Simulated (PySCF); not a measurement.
C3H8N (SMILES [CH2]NCC), doublet, at a GFN2-xTB geometry, atoms displaced at random by about 0.03 Å a coordinate.

PySCF was given this input:
```python
from pyscf import gto, scf, dft

mol = gto.M(
    atom='''
C     1.725655    0.496271    0.151714
N     0.479517    0.439366    0.388317
C    -0.357196   -0.327580   -0.510649
C    -1.760886   -0.608983    0.070132
H     2.377520   -0.385901   -0.226208
H     2.407729    1.152073    0.824914
H     0.111382    1.338705    0.674778
H    -0.431865    0.216426   -1.550087
H     0.170736   -1.274317   -0.700304
H    -1.567252   -1.095916    1.022516
H    -2.382399   -1.199491   -0.596064
H    -2.223950    0.336918    0.150974
''',
    basis='sto-3g',
    charge=0,
    spin=1,
    verbose=4,
)

mf = dft.UKS(mol)
mf.xc = 'b3lyp'
mf.kernel()
g = mf.nuc_grad_method()
grad = g.kernel()
```

Q: Predict the <S^2> from B3LYP/STO-3G, gradient in PySCF.

A: 0.752

Q: What is the computed Mulliken (on the basis functions themselves) charges in atom order (B3LYP/STO-3G, gradient)?

A: C1 -0.09, N2 -0.32, C3 -0.02, C4 -0.24, H5 0.04, H6 0.03, H7 0.21, H8 0.05, H9 0.09, H10 0.09, H11 0.09, H12 0.08

Q: Estimate the HOMO energy that B3LYP/STO-3G, gradient returns for this input.

A: -0.52 eV

Q: What is the computed nuclear repulsion energy (B3LYP/STO-3G, gradient)?

A: 127.1674 Eh

These values belong to the state on which the SCF converged, which isn't shown to be the lowest.

Q: Roughly what does it cost on one core?

A: roughly 10 core-seconds.
